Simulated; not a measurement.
The same ligand exchange along the group Mg, Zn, Cd.

Gas-phase electronic energies from the program, PBE0-D4/def2-TZVP geometries. CCSD(T)/CBS is the MP2 limit (def2-TZVPP, def2-QZVPP) plus CCSD(T) − MP2 in def2-TZVPP, frozen cores. DFT in def2-TZVPP. def2 core potentials past Kr. For Cd, Mg outer-core shells are correlated without core-valence functions, which leaves a few kJ/mol of doubt a bond. Scalar relativity is left out up to krypton. Each species was taken in one conformer, which may not be the lowest.

```tsv
reaction	PBE0-D4 (kcal/mol)	CCSD(T)/CBS(def2) (kcal/mol)
`[NH2][Mg][O][SiH3]` + `O[Si](Cl)(Cl)Cl` → `[SiH3]O[Si](Cl)(Cl)Cl` + `[NH2][Mg][OH]`	4.4	4.5
`[NH2][Zn][O][SiH3]` + `O[Si](Cl)(Cl)Cl` → `[SiH3]O[Si](Cl)(Cl)Cl` + `[NH2][Zn][OH]`	1.0	0.7
`[NH2][Cd][O][SiH3]` + `O[Si](Cl)(Cl)Cl` → `[SiH3]O[Si](Cl)(Cl)Cl` + `[NH2][Cd][OH]`	1.2	0.6
```

Largest T1 diagnostic: 0.017, for `[NH2][Zn][OH]`.

Wall-clock times of runs on species here: PBE0-D4/def2-TZVP vibrational analysis (7 runs), 16 s to 2.7 min each. They ran on 2 to 4 threads of various AMD EPYC, Arm Neoverse and Intel Xeon processors (where recorded). Some shared hosts; development build.
